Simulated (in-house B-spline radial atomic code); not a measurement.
## Ra⁵⁺: [Ar] (3d3/2)4 (3d5/2)5 4s2 4p6 4d10 4f14 5s2 5p6 5d10 6s2 6p4 (with a hole in an inner shell)

Computed with a radial B-spline atomic code at the basis-set limit: Dirac-Hartree-Fock, average of the jj configuration, Fermi nucleus of rms radius 5.7211 fm.

Screening seen three ways: the hydrogenic charge with the same mean radius, Z_r = [3n² - l(l+1)]/(2<r>), the one with the same energy, Z_e = n√(-2ε), and Slater's rules. Values are occupation-weighted means over j. An effective charge above Z reflects the relativistic contraction of the inner shells.

```json
{"shell": "1s", "electrons": "2", "ε (eV)": "-104810", "<r> (bohr)": "0.01457", "Z_r": "102.98", "Z_e": "87.77", "Slater": "87.70"}
{"shell": "2s", "electrons": "2", "ε (eV)": "-19554", "<r> (bohr)": "0.06041", "Z_r": "99.32", "Z_e": "75.82", "Slater": "83.85"}
{"shell": "2p", "electrons": "6", "ε (eV)": "-16751", "<r> (bohr)": "0.05568", "Z_r": "89.80", "Z_e": "70.18", "Slater": "83.85"}
{"shell": "3s", "electrons": "2", "ε (eV)": "-5014.5", "<r> (bohr)": "0.1565", "Z_r": "86.24", "Z_e": "57.59", "Slater": "76.75"}
{"shell": "3p", "electrons": "6", "ε (eV)": "-4201.4", "<r> (bohr)": "0.159", "Z_r": "78.60", "Z_e": "52.72", "Slater": "76.75"}
{"shell": "3d", "electrons": "9", "ε (eV)": "-3354.1", "<r> (bohr)": "0.1458", "Z_r": "72.00", "Z_e": "47.10", "Slater": "67.20"}
{"shell": "4s", "electrons": "2", "ε (eV)": "-1330.3", "<r> (bohr)": "0.3409", "Z_r": "70.39", "Z_e": "39.55", "Slater": "61.10"}
{"shell": "4p", "electrons": "6", "ε (eV)": "-1054.7", "<r> (bohr)": "0.3625", "Z_r": "63.46", "Z_e": "35.22", "Slater": "61.10"}
{"shell": "4d", "electrons": "10", "ε (eV)": "-727.63", "<r> (bohr)": "0.3776", "Z_r": "55.61", "Z_e": "29.25", "Slater": "49.85"}
{"shell": "4f", "electrons": "14", "ε (eV)": "-387.06", "<r> (bohr)": "0.3778", "Z_r": "47.65", "Z_e": "21.33", "Slater": "38.45"}
{"shell": "5s", "electrons": "2", "ε (eV)": "-337.37", "<r> (bohr)": "0.7257", "Z_r": "51.68", "Z_e": "24.90", "Slater": "31.35"}
{"shell": "5p", "electrons": "6", "ε (eV)": "-249.75", "<r> (bohr)": "0.8083", "Z_r": "45.16", "Z_e": "21.42", "Slater": "31.35"}
{"shell": "5d", "electrons": "10", "ε (eV)": "-140.94", "<r> (bohr)": "0.9575", "Z_r": "36.03", "Z_e": "16.09", "Slater": "17.85"}
{"shell": "6s", "electrons": "2", "ε (eV)": "-93.336", "<r> (bohr)": "1.582", "Z_r": "34.13", "Z_e": "15.72", "Slater": "11.95"}
{"shell": "6p", "electrons": "4", "ε (eV)": "-69.788", "<r> (bohr)": "1.835", "Z_r": "28.89", "Z_e": "13.59", "Slater": "11.95"}
```

The least bound orbital is 6p3/2 at -67.1 eV, and it is also the most diffuse (<r> = 1.889 bohr). The part-filled 3d shell lies below the filled 6s shell in orbital energy.

For the 1s electron the small component carries 11.5 % of the norm, the zero-frequency Breit interaction raises the level by 438 eV, self-energy by 293 eV, and vacuum polarisation lowers it by 68.55 eV.

Timing: the run behind this took 1.6 s of wall time on one thread (processor not recorded).
